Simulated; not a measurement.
`C=C(F)[SiH2]S` and `C=C(Cl)[SiH2]S` differ in one element.

PBE0-D4/def2-TZVP geometries, multiplicity 1. Each molecule was computed in one conformer, which needn't be the lowest.

| property | `C=C(F)[SiH2]S` |
| --- | --- |
| HOMO energy (PBE/def2-TZVPP) / eV | -6.34 |
| HOMO–LUMO gap (PBE/def2-TZVPP) / eV | 4.73 |
| LUMO energy (ωB97M-V/def2-TZVPP) / eV | 1.37 |
| HOMO–LUMO gap (B3LYP/def2-TZVPP) / eV | 6.45 |
| HOMO–LUMO gap (ωB97M-V/def2-TZVPP) / eV | 11.14 |
| LUMO energy (B3LYP/def2-TZVPP) / eV | -0.88 |

(1) Give the same properties after the change, and the shifts. (An estimate is asked.)

Results:

(1) The calculation gave: 
| property | `C=C(Cl)[SiH2]S` | shift |
| --- | --- | --- |
| HOMO energy (PBE/def2-TZVPP) / eV | -6.39 | -0.05 |
| HOMO–LUMO gap (PBE/def2-TZVPP) / eV | 4.44 | -0.29 |
| LUMO energy (ωB97M-V/def2-TZVPP) / eV | 1.05 | -0.32 |
| HOMO–LUMO gap (B3LYP/def2-TZVPP) / eV | 6.15 | -0.30 |
| HOMO–LUMO gap (ωB97M-V/def2-TZVPP) / eV | 10.86 | -0.28 |
| LUMO energy (B3LYP/def2-TZVPP) / eV | -1.21 | -0.33 |

With PBE0 the HOMO falls by 0.05 eV and the LUMO falls by 0.35 eV, so the gap narrows by about 0.30 eV. PBE moves the HOMO by -0.05 eV and ωB97M-V by -0.03 eV.

Positive LUMOs are unbound, so they and the gaps depend on the basis.

B3LYP here is the variant with VWN-RPA as its local correlation; programs differ in this.

Wall-clock times of runs on species here (10 atoms): PBE0-D4/def2-TZVPP single point (2 runs), 1.1 to 3.8 s each; B97M-V/def2-TZVPP single point (2 runs), 2.6 to 8 s each; PBE0-D4/def2-TZVP relaxation (2 runs), 11 to 40 s each; PBE0-D4/def2-TZVP vibrational analysis (2 runs), 54 s to 3.1 min each. They ran on 4 threads of AMD EPYC 7R43 or AMD EPYC 9R45. The hosts were shared, so the times are rough. The program was a development build.
